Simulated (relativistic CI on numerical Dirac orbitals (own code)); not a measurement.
# Judd-Ofelt analysis for Fm⁶⁺

These numbers are calculated, not measured: Dirac-Coulomb-Breit CI, KLI orbitals optimised for each configuration, model QED, valence Slater integrals scaled by 0.85 (own radial code, finite nucleus).

Configuration 5f⁸ alone, in intermediate coupling. Take Ω₂ = 4.18, Ω₄ = 1.86, Ω₆ = 4.31 (10⁻²⁰ cm²) and refractive index n = 1.85 as given. A_ED = 64π⁴e²ν³ n(n² + 2)²/[27h(2J + 1)] Σ Ω_λ |U^λ|², in Gaussian units with ν in cm⁻¹, and A_MD is n³ times the free-ion magnetic-dipole rate; a dash marks a rate that is forbidden or under 2 % of the level's free-ion decay.

Emitting level ⁷F4 at 22619 cm⁻¹ (radiative decay alone: multiphonon quenching in a host is left out, and the level can lie too high or too low):

| To | ν (cm⁻¹) | U² squared | U⁴ squared | U⁶ squared | Free-ion A(M1) (s⁻¹) |
| --- | --- | --- | --- | --- | --- |
| ⁷F6 | 22619 | 0.0000 | 0.0286 | 0.1683 | - |
| ⁷F4 | 17252 | 0.0026 | 0.0001 | 0.0017 | 32.4 |
| ⁷F5 | 14145 | 0.2257 | 0.0022 | 0.1069 | 78.4 |
| ⁷F2 | 11018 | 0.0004 | 0.0050 | 0.0000 | - |
| ⁷F3 | 10599 | 0.1155 | 0.0370 | 0.0300 | 23 |
| ⁷F1 | 7341 | 0.0000 | 0.0557 | 0.0000 | - |
| ⁷F0 | 7335 | 0.0000 | 0.0123 | 0.0000 | - |
| ³H6 | 3501 | 0.2412 | 0.6698 | 0.0310 | - |

Question: Give the rates, branching ratios and the radiative lifetime.

Answer: The rates are:

```json
{"To": "⁷F6", "λ (nm)": "442", "A_ED (s⁻¹)": "4380", "A_MD (s⁻¹)": "0", "β (%)": "57.0"}
{"To": "⁷F4", "λ (nm)": "580", "A_ED (s⁻¹)": "45.7", "A_MD (s⁻¹)": "205", "β (%)": "3.3"}
{"To": "⁷F5", "λ (nm)": "707", "A_ED (s⁻¹)": "1940", "A_MD (s⁻¹)": "496", "β (%)": "31.7"}
{"To": "⁷F2", "λ (nm)": "908", "A_ED (s⁻¹)": "7.25", "A_MD (s⁻¹)": "0", "β (%)": "0.1"}
{"To": "⁷F3", "λ (nm)": "943", "A_ED (s⁻¹)": "394", "A_MD (s⁻¹)": "146", "β (%)": "7.0"}
{"To": "⁷F1", "λ (nm)": "1362", "A_ED (s⁻¹)": "19.9", "A_MD (s⁻¹)": "0", "β (%)": "0.3"}
{"To": "⁷F0", "λ (nm)": "1363", "A_ED (s⁻¹)": "4.39", "A_MD (s⁻¹)": "0", "β (%)": "0.1"}
{"To": "³H6", "λ (nm)": "2857", "A_ED (s⁻¹)": "49.8", "A_MD (s⁻¹)": "0", "β (%)": "0.6"}
```

τ_rad = 1.30e-04 s. Computed level positions enter as ν³, so measured ones would change the rates. For the strongest line (442 nm) and an assumed effective width Δλ = 5.9 nm (300 cm⁻¹), the Füchtbauer-Ladenburg formula σ = λ⁴A/(8πcn²Δλ) gives a peak emission cross-section of 1.1 × 10⁻²⁰ cm².

The run behind this took 0.61 s of wall time on one thread (processor not recorded).
